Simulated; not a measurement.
Cm LXVI, 31 electrons, occupied as [Ar] 3d10 4s2 4p1 (the NIST ground configuration).

Method: non-relativistic Kohn-Sham, LDA (Slater exchange, Perdew-Wang correlation), spin-unpolarised, spherical densities, point nucleus; relativity is left out, which matters for an element this heavy; computed with a radial shooting solver on a logarithmic mesh with Libxc functionals.

Energy parts (eV):
total: -672055.49
kinetic: 671967.05
electron-nucleus: -1441002.71
Hartree: 104954.31
exchange-correlation: -7974.14

Orbitals (lengths in bohr, moments of r in powers of bohr; r(max) is where P^2 peaks; r(90%) holds 90 % of the orbital's charge):
[
 {"orbital": "1s", "occ.": "2", "eigenvalue (eV)": "-113762.1", "<1/r>": "95.40", "r(90%)": "0.0280", "r(max)": "0.01046", "<r^4>": "2.763e-07"},
 {"orbital": "2s", "occ.": "2", "eigenvalue (eV)": "-23195.53", "<1/r>": "22.72", "r(90%)": "0.100", "r(max)": "0.05647", "<r^4>": "0.00004241"},
 {"orbital": "2p", "occ.": "6", "eigenvalue (eV)": "-22622.97", "<1/r>": "22.76", "r(90%)": "0.0891", "r(max)": "0.04365", "<r^4>": "0.00002616"},
 {"orbital": "3s", "occ.": "2", "eigenvalue (eV)": "-8668.301", "<1/r>": "9.207", "r(90%)": "0.231", "r(max)": "0.1504", "<r^4>": "0.001216"},
 {"orbital": "3p", "occ.": "6", "eigenvalue (eV)": "-8399.090", "<1/r>": "9.169", "r(90%)": "0.223", "r(max)": "0.1406", "<r^4>": "0.001037"},
 {"orbital": "3d", "occ.": "10", "eigenvalue (eV)": "-7908.571", "<1/r>": "9.095", "r(90%)": "0.199", "r(max)": "0.1090", "<r^4>": "0.0006384"},
 {"orbital": "4s", "occ.": "2", "eigenvalue (eV)": "-4460.638", "<1/r>": "4.819", "r(90%)": "0.425", "r(max)": "0.3034", "<r^4>": "0.01443"},
 {"orbital": "4p", "occ.": "1", "eigenvalue (eV)": "-4338.538", "<1/r>": "4.779", "r(90%)": "0.421", "r(max)": "0.2970", "<r^4>": "0.01374"}
]

The highest occupied level is 4p at -4338.5 eV. Summed over all electrons, <r^2> = 0.7479 bohr^2, which gives a Langevin (diamagnetic) susceptibility term of -0.592 x 10^-6 cm^3/mol. For comparison, the ionisation energy in NIST's Atomic Spectra Database is 4880 eV (theoretical). In exact Kohn-Sham theory the highest level is minus the ionisation energy, but local and semilocal functionals leave it too shallow, through self-interaction and a potential that decays too fast; potentials with the right tail come closer.

Beside tabulated values, note that spin-unpolarised runs miss the spin-polarisation part of the exchange energy of open shells.

The run behind this took 0.06 s (wall time) on one thread (processor not recorded).
